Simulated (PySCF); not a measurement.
# Computed structure and properties of Nd(NC)3

System: Nd(NC)3 (singlet in the valence; each metal's 4f electrons, 3 of them, lie in its core potential, out of spins and levels); start: template (D3h). Method: PySCF 2.14.0, RKS TPSS, Nd lcecp-1-SVP with ECP49, N def2-SVP, C def2-SVP; non-relativistic Hamiltonian with scalar-relativistic core potentials where named; density fitting; no spin-orbit coupling.

Input of the relaxation:

```python
mol = gto.M(atom='''
Nd     0.00000    -0.00000    -0.00000
N      2.40176    -0.00002    -0.00000
C      3.58175    -0.00003    -0.00000
N     -1.20086     2.07999     0.00000
C     -1.79085     3.10190     0.00000
N     -1.20089    -2.07997    -0.00000
C     -1.79090    -3.10187    -0.00000''',
    basis={'Nd': 'lcecp-1-SVP', 'N': 'def2-SVP', 'C': 'def2-SVP'},
    ecp={'Nd': 'lcecp-1-SVP'},
    charge=0, spin=0)
mf = dft.RKS(mol, xc='TPSS')
mf.grids.atom_grid = (50, 194)  # f atoms: unpruned, at least (60, 302)
mf = mf.density_fit()  # fitting sets: Nd AutoAux, N def2-universal-JKFIT, C def2-universal-JKFIT
mf.conv_tol = 1e-08; mf.max_cycle = 55
mf.kernel(dm0)  # dm0: converged density of the start geometry
# quasi-Newton relaxation in Cartesian coordinates to a largest gradient under 0.00045 Eh/bohr, steps kept in the point group
```

Run from Python with OMP_NUM_THREADS=2; the lines above give its settings. Where DIIS fails, smearing, a level shift and second-order steps follow.
It took 32 s on 2 threads of Arm Neoverse V1, with other jobs on the host, from the converged density of the start.

Course of the relaxation:

| step | energy above end (eV) | largest force component within the symmetry (eV/Å) |
| --- | --- | --- |
| 0 | 0.3361 | 3.204 |
| 1 | 0.1369 | 1.801 |
| 2 | 0.0135 | 0.629 |
| 3 | 0.0001 | 0.039 |
| 4 | 0.0000 | 0.003 |

Relaxed geometry (D3h):

```xyz
7

Nd    0.0000    0.0000    0.0000
N     2.2768    0.0000    0.0000
C     3.4744    0.0000    0.0000
N    -1.1384    1.9718    0.0000
C    -1.7372    3.0089    0.0000
N    -1.1384   -1.9718    0.0000
C    -1.7372   -3.0089    0.0000
```

```tsv
contact	Å
Nd1–N2 (NC)	2.277
Nd1–N4 (NC)	2.277
Nd1–N6 (NC)	2.277
```

On the finer grid (75, 302):

```
HOMO                                                          : -7.28 eV
LUMO                                                          : -4.06 eV
Dipole about the centre of mass                               : 0.00 D
Set of Mulliken populations of Nd1 outside the core potential : s 2.18, p 6.21, d 1.20, f 0.06
D3(BJ) dispersion energy (not in the energies)                : -0.241 eV
```

| atom | Mulliken (e) | Löwdin (e) | spin (e) |
| --- | --- | --- | --- |
| Nd1 | 1.34 | 0.89 | 0.00 |
| N2 | -0.33 | -0.23 | 0.00 |
| C3 | -0.11 | -0.07 | 0.00 |
| N4 | -0.33 | -0.23 | 0.00 |
| C5 | -0.11 | -0.07 | 0.00 |
| N6 | -0.33 | -0.23 | 0.00 |
| C7 | -0.11 | -0.07 | 0.00 |

The 4f levels lie in the core potential and are missing. Their spin isn't counted.

No frequency check is given for this geometry.

Taking off one NC (charge -1, singlet; the rest: singlet) in vacuum, both parts rigid, costs 8.64 eV; the small basis without counterpoise inflates it. Most of it is the attraction of opposite charges; other ways to part are cheaper, and one spin state was tried for the rest.

Rigid scan of NC along the line from its metal:

```json
{"distance to N2 (Å)": "1.98", "energy (eV)": "0.860"}
{"distance to N2 (Å)": "2.08", "energy (eV)": "0.333"}
{"distance to N2 (Å)": "2.18", "energy (eV)": "0.073"}
{"distance to N2 (Å)": "2.28", "energy (eV)": "0.000"}
{"distance to N2 (Å)": "2.38", "energy (eV)": "0.056"}
{"distance to N2 (Å)": "2.48", "energy (eV)": "0.200"}
{"distance to N2 (Å)": "2.68", "energy (eV)": "0.632"}
{"distance to N2 (Å)": "2.98", "energy (eV)": "1.395"}
{"distance to N2 (Å)": "3.38", "energy (eV)": "2.326"}
{"distance to N2 (Å)": "3.88", "energy (eV)": "3.198"}
```

One start shape was tried, so this needn't be the lowest isomer.

An lcecp potential fixes the number of 4f electrons, so in runs with it no electron can move into or out of that shell.
